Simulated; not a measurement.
System: C6H11, charge 0, multiplicity 2. It need not be the lowest isomer of its formula. 
Geometry from a B3LYP-D3(BJ)/def2-TZVP optimisation:
```xyz
17

C     -0.7058    -0.3394    -0.6211
C     -1.3126     1.0022    -0.8446
C     -1.5639    -1.4424    -0.1057
C      0.7833    -0.4321    -0.4576
C      1.2190     0.0382     0.9083
C      1.9291     1.1340     1.1445
H     -1.4443     1.5545     0.0992
H     -0.6848     1.6274    -1.4841
H     -2.3017     0.9229    -1.3026
H     -2.5409    -1.4527    -0.5959
H     -1.7626    -1.3417     0.9740
H     -1.0966    -2.4196    -0.2491
H      1.1049    -1.4695    -0.6002
H      1.2853     0.1763    -1.2161
H      0.8767    -0.5640     1.7458
H      2.1857     1.4407     2.1506
H      2.2837     1.7628     0.3352
```
Charge 0, spin multiplicity 2.

Property: atomisation energy (electronic, to ground-state atoms), in eV. Valence correlation only, unless marked. Open shells are spin-unrestricted. No spin-orbit coupling. No relativistic terms. The coupled-cluster limit lacks core correlation, which all-electron functionals hold. CBS(X,Y): correlation extrapolated as X^-3; Hartree-Fock from the larger set. The bracket is a focal-point correction in the basis named.

```tsv
level	program	atomisation energy (eV)
r2SCAN-D4/def2-TZVPD	unnamed code + dftd4	71.50
B97M-V/def2-TZVPD	unnamed code	71.26
PBE0/6-31G*	unnamed code	71.78
PBE0-D4/def2-TZVPD	unnamed code + dftd4	71.87
r2SCAN0-D4/def2-TZVPD	unnamed code + dftd4	70.84
B2GP-PLYP-D3(BJ)/def2-TZVPD	unnamed code + dftd3	70.39
RI-MP2/CBS(cc-pVTZ,cc-pVQZ)	unnamed code	71.74
```

Problem. What does RI-MP2/CBS(cc-pVTZ,cc-pVQZ)+[CCSD(T)-MP2]/cc-pVTZ give?

Solution. 71.08 eV, so RI-MP2/CBS(cc-pVTZ,cc-pVQZ) differs from it by 0.66 eV.
